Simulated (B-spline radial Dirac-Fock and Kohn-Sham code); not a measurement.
# Core and valence levels of Hs¹⁵⁺

System: the Hs¹⁵⁺ ion in the configuration [Rn] 5f7 (tabulated as the ground configuration, which this calculation does not bear out); nuclear rms radius 5.9666 fm (A = 269).

Input file task.json (cfg lists n, l and occupation; rrms is the nuclear radius in fm):

```json
{"items": [{
  "Z": 108,
  "q": 15,
  "cfg": [[1, 0, 2], [2, 0, 2], [2, 1, 6], [3, 0, 2], [3, 1, 6], [3, 2, 10], [4, 0, 2], [4, 1, 6], [4, 2, 10], [4, 3, 14], [5, 0, 2], [5, 1, 6], [5, 2, 10], [5, 3, 7], [6, 0, 2], [6, 1, 6]],
  "A": 269,
  "rrms": 5.9666,
  "do": ["binding"]
}]}
```

Run with: `python xray_run.py task.json out`

Model: Dirac-Fock ΔSCF + Breit + QED. Program: an atomic code on a B-spline grid. The model has no electron correlation. Energies are counted from the vacuum level.

All terms are in eV, carry their sign (relaxation lowers the binding energy) and add up to the binding energy; ⟨r⟩ is the mean radius of the orbital in the initial state.

| subshell | −ε (Koopmans) | relaxation | Breit | QED | binding energy | ⟨r⟩ (bohr) |
| --- | --- | --- | --- | --- | --- | --- |
| K | 174799.7 | -117.26 | -858.31 | -460.68 | 173363.5 | 0.011 |
| L1 | 35372.2 | -66.63 | -117.44 | -85.47 | 35102.6 | 0.043 |
| L2 | 34328.9 | -74.23 | -195.62 | -15.18 | 34043.8 | 0.034 |
| L3 | 25492.0 | -63.46 | -88.04 | -12.59 | 25327.9 | 0.047 |
| M1 | 9717.6 | -35.89 | -25.05 | -19.54 | 9637.1 | 0.114 |
| M2 | 9229.1 | -38.08 | -41.69 | -4.00 | 9145.4 | 0.106 |
| M3 | 7094.2 | -32.32 | -17.61 | -3.66 | 7040.6 | 0.128 |
| M4 | 6346.9 | -36.72 | -17.00 | 1.17 | 6294.4 | 0.110 |
| M5 | 5967.9 | -35.02 | -11.35 | 0.32 | 5921.9 | 0.116 |
| N1 | 2996.6 | -15.39 | -6.43 | -5.47 | 2969.3 | 0.244 |
| N2 | 2762.4 | -15.81 | -10.77 | -0.97 | 2734.8 | 0.240 |
| N3 | 2156.0 | -12.95 | -3.86 | -0.93 | 2138.3 | 0.281 |
| N4 | 1792.7 | -13.60 | -3.32 | 0.38 | 1776.1 | 0.273 |
| N5 | 1690.4 | -12.85 | -1.86 | 0.16 | 1675.9 | 0.284 |
| N6 | 1213.5 | -14.39 | -0.58 | 0.42 | 1199.0 | 0.264 |
| N7 | 1184.3 | -13.98 | 0.09 | 0.32 | 1170.7 | 0.270 |
| O1 | 994.9 | -5.00 | -1.72 | -1.55 | 986.6 | 0.487 |
| O2 | 889.7 | -4.87 | -2.82 | -0.22 | 881.8 | 0.496 |
| O3 | 718.2 | -3.62 | -0.86 | -0.22 | 713.5 | 0.572 |
| O4 | 559.9 | -3.31 | -0.62 | 0.13 | 556.1 | 0.605 |
| O5 | 533.6 | -3.03 | -0.26 | 0.08 | 530.4 | 0.627 |
| O6,7 | 347.7 | -2.31 | 0.16 | 0.10 | ? | 0.714 |
| P1 | 391.1 | -0.81 | -0.49 | -0.46 | 389.4 | 0.940 |
| P2 | 346.7 | -0.79 | -0.77 | -0.06 | 345.1 | 0.980 |
| P3 | 297.7 | -0.50 | -0.23 | -0.05 | 296.9 | 1.117 |

Task: Which binding energy belongs in the row of O6,7?

Result: 345.7 eV, the sum of the terms in that row (to rounding).

For the deepest level, K (1s), the Breit terms make up -0.495 % of the binding energy, QED -0.266 % and orbital relaxation -0.068 %.

Going to the tabulated ground configuration of the next ion removes an electron from O6,7 (5f), computed at 345.7 eV. NIST lists 351 ± 3 eV as the ionisation energy of this species (theoretical), +5.33 eV from the computed value. Where a p, d or f shell is open in either ion the computed value averages over both j values and all terms, while the table refers to the lowest levels; that difference holds spin-orbit splitting (largest in heavy or highly charged ions), term energies where several electrons share open shells, and correlation, and it can reach 10 % or more.
